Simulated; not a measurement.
Species: U I. Configuration: [Rn] 5f3 6d1 7s2 (the NIST ground configuration).

Calculated with a radial shooting solver on a logarithmic mesh with Libxc functionals: scalar-relativistic Kohn-Sham, r2SCAN, spin-polarised, spherical densities, finite nucleus; open shells are filled with parallel spins first (spin-orbit coupling, left out, can overturn this in heavy ions); meta-GGA in the generalised Kohn-Sham scheme; Fermi nuclear charge, rms radius 5.8571 fm.

Energy parts (Ry):
part                        energy
total                  -55929.5098
kinetic                 65687.8959
electron-nucleus      -141493.6629
Hartree                 20820.4947
exchange-correlation     -944.2374

Orbitals (lengths in bohr, moments of r in powers of bohr; <r^-3> diverges for s and p1/2; r(max) is where P^2 peaks; r(90%) holds 90 % of the orbital's charge):
| orbital | occ. | eigenvalue (Ry) | r(max) | <r^-3> | r(90%) |
|---|---|---|---|---|---|
| 1s up | 1 | -8529.572 | 0.008129 | - | 0.0253 |
| 1s down | 1 | -8529.573 | 0.008129 | - | 0.0253 |
| 2s up | 1 | -1597.589 | 0.04830 | - | 0.0896 |
| 2s down | 1 | -1597.589 | 0.04830 | - | 0.0896 |
| 2p up | 3 | -1327.963 | 0.04127 | 47520 | 0.0874 |
| 2p down | 3 | -1327.962 | 0.04127 | 47520 | 0.0874 |
| 3s up | 1 | -404.4818 | 0.1366 | - | 0.217 |
| 3s down | 1 | -404.4549 | 0.1366 | - | 0.217 |
| 3p up | 3 | -329.3484 | 0.1394 | 11550 | 0.228 |
| 3p down | 3 | -329.3206 | 0.1394 | 11550 | 0.228 |
| 3d up | 5 | -263.7986 | 0.1141 | 1280 | 0.214 |
| 3d down | 5 | -263.7771 | 0.1141 | 1280 | 0.214 |
| 4s up | 1 | -103.7085 | 0.3044 | - | 0.457 |
| 4s down | 1 | -103.6944 | 0.3044 | - | 0.458 |
| 4p up | 3 | -79.07052 | 0.3251 | 3035 | 0.497 |
| 4p down | 3 | -79.06085 | 0.3251 | 3033 | 0.497 |
| 4d up | 5 | -54.08136 | 0.3283 | 306.9 | 0.529 |
| 4d down | 5 | -54.06967 | 0.3284 | 306.8 | 0.529 |
| 4f up | 7 | -27.64269 | 0.2861 | 68.34 | 0.550 |
| 4f down | 7 | -27.61908 | 0.2862 | 68.32 | 0.549 |
| 5s up | 1 | -23.14361 | 0.6348 | - | 0.945 |
| 5s down | 1 | -23.06062 | 0.6340 | - | 0.943 |
| 5p up | 3 | -15.56906 | 0.7043 | 705.3 | 1.07 |
| 5p down | 3 | -15.45120 | 0.7031 | 711.0 | 1.07 |
| 5d up | 5 | -7.47856 | 0.7964 | 58.35 | 1.29 |
| 5d down | 5 | -7.32450 | 0.7947 | 58.96 | 1.29 |
| 5f up | 3 | -0.29411 | 1.061 | 5.479 | 2.43 |
| 5f down | 0 | -0.11992 | 1.058 | 5.386 | 2.54 |
| 6s up | 1 | -3.65884 | 1.354 | - | 2.10 |
| 6s down | 1 | -3.50449 | 1.357 | - | 2.11 |
| 6p up | 3 | -1.81923 | 1.613 | 114.8 | 2.62 |
| 6p down | 3 | -1.68574 | 1.617 | 112.3 | 2.64 |
| 6d up | 1 | -0.20168 | 2.368 | 3.962 | 4.98 |
| 6d down | 0 | -0.10678 | 2.433 | 3.281 | 5.71 |
| 7s up | 1 | -0.33717 | 3.460 | - | 5.82 |
| 7s down | 1 | -0.28446 | 3.675 | - | 6.33 |

The highest occupied level is 6d up at -2.744 eV. Summed over all electrons, <r^2> = 105.3 bohr^2, which gives a Langevin (diamagnetic) susceptibility term of -83.4 x 10^-6 cm^3/mol.

Time and hardware: the calculation behind this took 3.1 s of wall time on one thread (processor not recorded).
